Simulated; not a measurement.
The numbers below are computed, except where a source is named.
Species: Db+. Configuration: [Rn] 5f14 6d1.25 7s2 7p0.75 (fractional occupations, a model configuration). Level of theory: scalar-relativistic Kohn-Sham, r2SCAN, spin-unpolarised, spherical densities, finite nucleus; meta-GGA in the generalised Kohn-Sham scheme; Fermi nuclear charge, rms radius 5.96 fm (estimated from 0.836 A^(1/3) + 0.57 fm) (a radial shooting solver on a logarithmic mesh with Libxc functionals).

Normalised radial functions P(r) = r R(r), r in bohr:

| r | 5d |
|---|---|
| 0.001473 | 0.0002 |
| 0.002045 | 0.0004 |
| 0.002816 | 0.0008 |
| 0.003879 | 0.0019 |
| 0.005384 | 0.0045 |
| 0.007415 | 0.0100 |
| 0.01029 | 0.0225 |
| 0.01418 | 0.0481 |
| 0.01952 | 0.0985 |
| 0.0271 | 0.1915 |
| 0.03732 | 0.3325 |
| 0.0518 | 0.5038 |
| 0.07134 | 0.5972 |
| 0.09825 | 0.4415 |
| 0.1364 | -0.0858 |
| 0.1878 | -0.6939 |
| 0.2587 | -0.7422 |
| 0.3591 | 0.1283 |
| 0.4945 | 1.1706 |
| 0.6864 | 1.3915 |
| 0.9453 | 0.8405 |
| 1.302 | 0.2903 |
| 1.807 | 0.0522 |
| 2.489 | 0.0045 |
| 3.427 | 0.0002 |
| 4.758 | 0.0000 |
| 6.552 | 0.0000 |
| 9.095 | 0.0000 |
| 12.53 | 0.0000 |

5d: eigenvalue -196.48 eV, 2 radial nodes at r = 0.131, 0.346 bohr, <r> = 0.675 bohr, 90 % of the charge inside 0.977 bohr.

Timing: the calculation behind this needed 0.27 s of wall time on one thread (processor not recorded).
